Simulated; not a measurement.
The numbers below are computed, except where a source is named.
P XII, 4 electrons, occupied as [He] 2s2. Level of theory: Dirac Kohn-Sham, exchange-only PBE, spin-unpolarised, spherical densities, finite nucleus; Fermi nuclear charge, rms radius 3.1889 fm (a radial shooting solver on a logarithmic mesh with Libxc functionals).

Normalised radial functions P(r) = r R(r) (large component), r in bohr:

| r | 1s1/2 | 2p1/2 | 2p3/2 |
|---|---|---|---|
| 0.003336 | 0.3662 | 0.0018 | 0.0015 |
| 0.004042 | 0.4386 | 0.0026 | 0.0022 |
| 0.004936 | 0.5279 | 0.0038 | 0.0033 |
| 0.005981 | 0.6289 | 0.0054 | 0.0048 |
| 0.007247 | 0.7468 | 0.0077 | 0.0070 |
| 0.008781 | 0.8833 | 0.0109 | 0.0101 |
| 0.01073 | 1.0466 | 0.0159 | 0.0149 |
| 0.013 | 1.2243 | 0.0227 | 0.0215 |
| 0.01575 | 1.4219 | 0.0324 | 0.0308 |
| 0.01908 | 1.6371 | 0.0460 | 0.0441 |
| 0.0233 | 1.8750 | 0.0660 | 0.0638 |
| 0.02824 | 2.1082 | 0.0930 | 0.0903 |
| 0.03421 | 2.3341 | 0.1300 | 0.1268 |
| 0.04146 | 2.5366 | 0.1803 | 0.1765 |
| 0.05063 | 2.7008 | 0.2508 | 0.2462 |
| 0.06135 | 2.7900 | 0.3398 | 0.3345 |
| 0.07434 | 2.7889 | 0.4534 | 0.4475 |
| 0.09007 | 2.6796 | 0.5941 | 0.5876 |
| 0.11 | 2.4430 | 0.7691 | 0.7621 |
| 0.1333 | 2.1075 | 0.9591 | 0.9520 |
| 0.1615 | 1.6958 | 1.1586 | 1.1519 |
| 0.1957 | 1.2544 | 1.3473 | 1.3415 |
| 0.239 | 0.8222 | 1.5016 | 1.4973 |
| 0.2896 | 0.4838 | 1.5767 | 1.5745 |
| 0.3509 | 0.2455 | 1.5489 | 1.5489 |
| 0.4252 | 0.1041 | 1.4021 | 1.4042 |
| 0.5194 | 0.0337 | 1.1381 | 1.1417 |
| 0.6293 | 0.0087 | 0.8258 | 0.8297 |
| 0.7625 | 0.0016 | 0.5199 | 0.5234 |
| 0.9239 | 0.0002 | 0.2756 | 0.2780 |
| 1.128 | 0.0000 | 0.1136 | 0.1149 |
| 1.367 | 0.0000 | 0.0374 | 0.0379 |

1s1/2: eigenvalue -2574.7 eV, 0 radial nodes, <r> = 0.103 bohr, 90 % of the charge inside 0.183 bohr. 2p1/2 (empty): eigenvalue -506.03 eV, 0 radial nodes, <r> = 0.385 bohr, 90 % of the charge inside 0.620 bohr. 2p3/2 (empty): eigenvalue -504.54 eV, 0 radial nodes, <r> = 0.386 bohr, 90 % of the charge inside 0.622 bohr.

Cost: the calculation behind this took 0.05 s (wall time) on one thread of Arm Neoverse N1. The host was shared with other jobs, which can slow a run.
